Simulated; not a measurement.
The structure below was handed to an optimiser as a first guess. C2H8Ge2 (intended: SMILES C=[CH][GeH2][GeH3]), torsions set: C1-C2-Ge3-Ge4 = 180 deg, C2-Ge3-Ge4-H10 = 120 deg.

```xyz
12

C     -2.4545    -0.5548    -0.0294
C     -1.1318    -0.7108    -0.0017
Ge     0.0372     0.8157    -0.0206
Ge     2.3105     0.0710     0.0394
H     -3.1046    -1.4235    -0.0184
H     -2.8966     0.4359    -0.0631
H     -0.7029    -1.7071     0.0319
H     -0.2054     1.6355    -1.3134
H     -0.2506     1.7014     1.2183
H      3.0487     0.5729    -1.2277
H      2.3454    -1.4780     0.0823
H      3.0045     0.6419     1.3023
```
Charge 0, spin multiplicity 1.

Calculation: B3LYP (VWN5)/def2-TZVP, restricted as run.

After 7 energy evaluations the energy has fallen by 1.68 kcal/mol and the intended bonds are there. The end point (Cs): saddle of order 2, 81i, 70i cm⁻¹. The set torsions now read -180, 120°. The lowest imaginary mode moves mainly H6, H7. The symmetry of the start probably held the run here.
Followed downhill from there, the structure relaxes by a further 2.08 kcal/mol and now the bonds are those of the previous point (now against before: another conformation, C–C–Ge–Ge torsions 114° against 180°). The end point (C1): minimum. The set torsions now read -114, 63°.

Final geometry:
Bonds (Å): C1–C2 1.330, C1–H5 1.086, C1–H6 1.085, C2–Ge3 1.955, C2–H7 1.087, Ge3–Ge4 2.449, Ge3–H8 1.543, Ge3–H9 1.545, Ge4–H10 1.541, Ge4–H11 1.542, Ge4–H12 1.541; angles (°): C2–C1–H5 121.8, C2–C1–H6 122.2, H5–C1–H6 115.9, C1–C2–Ge3 123.9, C1–C2–H7 118.8, Ge3–C2–H7 117.3, C2–Ge3–Ge4 111.4, C2–Ge3–H8 108.3, C2–Ge3–H9 109.6, Ge4–Ge3–H8 110.1, Ge4–Ge3–H9 108.7, H8–Ge3–H9 108.6, Ge3–Ge4–H10 110.7, Ge3–Ge4–H11 110.5, Ge3–Ge4–H12 110.8, H10–Ge4–H11 108.2, H10–Ge4–H12 108.4, H11–Ge4–H12 108.1.

Bonds are judged by distance (1.2 times the sum of covalent radii, 1.32 for bridging hydrogen, 1.5 where pieces are held stiffly; atoms across a flat four-ring of two O, N, S or halogen bridges, and doubly bridged s-block atoms, are not joined).
